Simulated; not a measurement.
The first iterations of a band of C2H8OSSi (13 atoms, charge 0, multiplicity 1).

Level of theory: RKS B3LYP-D4/def2-SVP.

* movable images: 9
* climbing image: yes
* spring: 5.0 eV/Å²
* optimiser: quadratic models (default)
* start path: through a guess of the saddle point
* force threshold: 0.05 eV/Å
* iteration limit: 50
* end points: relaxed

Initial state:

```xyz
13
Properties=species:S:1:pos:R:3
Si 0.081 0.648 0.685
S 2.237 0.427 0.634
O -0.672 -0.836 0.750
C -0.502 -1.889 -0.173
H 0.566 -2.091 -0.371
H -0.357 1.332 1.926
C -0.358 1.613 -0.859
H 2.316 -0.178 1.842
H -0.958 -2.801 0.244
H -0.996 -1.670 -1.139
H 0.084 2.622 -0.829
H 0.010 1.107 -1.766
H -1.452 1.717 -0.943
```

Final state:

```xyz
13
Properties=species:S:1:pos:R:3
Si -0.644 0.336 0.488
S 2.797 -0.229 0.229
O -2.136 -0.476 0.519
C -1.055 -1.419 0.188
H 2.296 -1.285 -0.452
H -0.148 0.768 1.818
C -0.427 1.591 -0.873
H 2.521 -0.803 1.423
H -0.907 -2.202 0.947
H -1.133 -1.835 -0.829
H -0.996 2.506 -0.643
H 0.633 1.864 -0.990
H -0.801 1.184 -1.825
```

| iteration | highest image above the first end (eV) | largest band force component (eV/Å) |
| --- | --- | --- |
| 1 | 4.916 | 5.753 |
| 2 | 4.032 | 3.107 |
| 3 | 3.626 | 3.355 |
| 4 | 3.475 | 1.130 |
| 5 | 3.304 | 1.432 |
| 6 | 3.326 | 1.593 |

Problem. Does the band converge within its limit, and where does its top end?

Solution. The run converged. It ended after 18 iterations with the highest image 3.529 eV above the first end. The profile has 2 maxima (images 2, 7) with wells between them (image 4): this band takes more than one step, which may be the mechanism or a detour left from its start path. Neighbouring images differ by up to 2.3 eV, so the band resolves the path poorly. A vibrational analysis at the climbing image gives one clearly imaginary mode, 1266i cm⁻¹: a first-order saddle point. The orbitals stay closed-shell, which can raise the energy where a bond breaks towards radicals; this wasn't checked here.

Run time: 7.5 min on 2 threads of Arm Neoverse V2, with other jobs on the host, peak memory 0.29 GiB.
